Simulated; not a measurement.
Minus the highest occupied eigenvalue as an estimate of the ionisation energy, At20+ to At39+. The LB94 potential has the -1/r tail that LDA and GGA lack but no energy functional. Calculated with a radial shooting solver on a logarithmic mesh with Libxc functionals: Dirac Kohn-Sham, LB94 model potential, spin-unpolarised, spherical densities, finite nucleus; open shells fill j = l - 1/2 first; Fermi nuclear charge, rms radius 5.5391 fm.

| species | configuration | HOMO | -e(HOMO) (eV) | <r> (bohr) | IE, NIST (eV) | kind |
|---|---|---|---|---|---|---|
| At20+ | [Kr] 4d10 4f14 5s2 5p3 | 5p3/2 | 526.57 | 0.814 | 540 | theory |
| At21+ | [Kr] 4d10 4f14 5s2 5p2 | 5p1/2 | 596.59 | 0.751 | 600 | theory |
| At22+ | [Kr] 4d10 4f14 5s2 5p1 | 5p1/2 | 627.92 | 0.744 | 630 | theory |
| At23+ | [Kr] 4d10 4f14 5s2 | 5s1/2 | 712.60 | 0.717 | 720 | theory |
| At24+ | [Kr] 4d10 4f14 5s1 | 5s1/2 | 745.80 | 0.711 | 750 | theory |
| At25+ | [Kr] 4d10 4f14 | 4f7/2 | 837.69 | 0.400 | 790 | theory |
| At26+ | [Kr] 4d10 4f13 | 4f7/2 | 890.62 | 0.395 | 860 | theory |
| At27+ | [Kr] 4d10 4f12 | 4f7/2 | 944.72 | 0.389 | 920 | theory |
| At28+ | [Kr] 4d10 4f11 | 4f7/2 | 999.96 | 0.384 | 990 | theory |
| At29+ | [Kr] 4d10 4f10 | 4f7/2 | 1056.3 | 0.379 | 1050 | theory |
| At30+ | [Kr] 4d10 4f9 | 4f7/2 | 1113.9 | 0.374 | 1120 | theory |
| At31+ | [Kr] 4d10 4f8 | 4f7/2 | 1172.5 | 0.370 | 1180 | theory |
| At32+ | [Kr] 4d10 4f7 | 4f7/2 | 1232.2 | 0.365 | 1250 | theory |
| At33+ | [Kr] 4d10 4f6 | 4f5/2 | 1302.0 | 0.357 | 1320 | theory |
| At34+ | [Kr] 4d10 4f5 | 4f5/2 | 1364.3 | 0.353 | 1380 | theory |
| At35+ | [Kr] 4d10 4f4 | 4f5/2 | 1427.8 | 0.349 | 1450 | theory |
| At36+ | [Kr] 4d10 4f3 | 4f5/2 | 1492.4 | 0.345 | 1510 | theory |
| At37+ | [Kr] 4d10 4f2 | 4f5/2 | 1558.0 | 0.341 | 1590 | theory |
| At38+ | [Kr] 4d10 4f1 | 4f5/2 | 1624.7 | 0.337 | 1650 | theory |
| At39+ | [Kr] 4d10 | 4d5/2 | 1943.8 | 0.363 | 1948 | theory |

Reference values: NIST Atomic Spectra Database (exp. = measured, semi-emp. = semi-empirical, theory = theoretical value adopted there). Spin polarisation and multiplet splitting are left out.

Beside tabulated values, note that spin-unpolarised runs miss the spin-polarisation part of the exchange energy of open shells.

Cost: 20 timed runs behind this took 0.18 to 0.25 s of wall time each (median 0.21 s), on one thread (processor not recorded).
